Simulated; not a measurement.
**How the barrier moves along a series**

1,2-elimination: in every member these bonds form or tighten: H–O; these break or loosen: B–O, C–H. Only the spectator groups change.

Gas-phase electronic energies, without zero-point energy, by CCSD(T) at an estimated basis limit (MP2 extrapolated from triple and quadruple zeta, plus CCSD(T) − MP2 in triple zeta); the program, def2-TZVPP and QZVPP, frozen cores, on PBE0-D4/def2-TZVP structures. Extrapolation: Hartree–Fock as exp(−7.88 √X), correlation as X^−2.97. All energies, in kJ/mol, count from the reactant; the end structure is reached by relaxing down from the saddle. Brackets give SMILES, or, where every atom is bracketed, only which atoms are joined. Steps whose reference was doubtful or whose search ended elsewhere are left out.

| reactants | products | saddle | end structure | saddle by PBE0-D4/TZ |
| --- | --- | --- | --- | --- |
| CH₅BO ([CH3][BH][OH]) | CH₃B ([BH][CH2]) + H₂O, still joined by a dative B–O bond | 343.1 | 272.7 | 332.5 |
| CH₄BClO ([CH3][B]([OH])[Cl]) | CH₂BCl ([CH2][B][Cl]) + H₂O, still joined by a dative B–O bond | 366.5 | 298.3 | 354.7 |
| CH₄BFO ([CH3][B]([OH])[F]) | CH₂BF ([CH2][B][F]) + H₂O, still joined by a dative B–O bond | ? | 314.6 | 357.0 |
| C₂H₇BO ([CH3][BH][O][CH3]) | CH₃B ([BH][CH2]) + CH₄O ([CH3][OH]), still joined by a dative B–O bond | 328.1 | 252.0 | 318.5 |
| C₂H₆BClO ([CH3][O][B]([CH3])[Cl]) | CH₂BCl ([CH2][B][Cl]) + CH₄O ([CH3][OH]), still joined by a dative B–O bond | 350.5 | 280.1 | 339.5 |
| C₂H₇BO ([CH3][B]([CH3])[OH]) | C₂H₅B ([CH2][B][CH3]) + H₂O, still joined by a dative B–O bond | 342.8 | 281.3 | 331.3 |

Q: Fit a straight line of the saddle against the PBE0-D4 saddle to the 5 complete rows, and use it to predict the missing value.

A: Means: x̄ = 335.3, ȳ = 346.2. Σ(x − x̄)(y − ȳ) = 738.2 and Σ(x − x̄)² = 700.1, so the slope is 1.055 (correlation 1.00). For x = 357.0: y = 346.2 + 1.055 × (357.0 − (335.3)) = 369.1 kJ/mol. The calculation gives 370.2 kJ/mol, so the line misses by 1.1 kJ/mol (this x lies outside the fitted range).

Q: With the table complete, does the saddle's height follow the energy of the end structure?

A: Yes: it rises by about 0.7 kJ/mol for each kJ/mol by which the end lies higher (correlation 0.97 over 6 members).

Q: How do the PBE0-D4 saddles lie against the coupled-cluster estimate?

A: All lower, by 9.6 to 13.3 kJ/mol.

The T1 diagnostic stays at or below 0.013.

For scale, one of the runs: CCSD(T)/def2-TZVPP, 250 basis functions, launched by `dft run in.yaml --threads 4 --pin off --events-out ev --progress --plain --max-ram 9574MiB`. Hardware: 4 CPU threads of an Intel Xeon, shared host. Wall time 4.2 min; peak host memory 5.5 GiB.
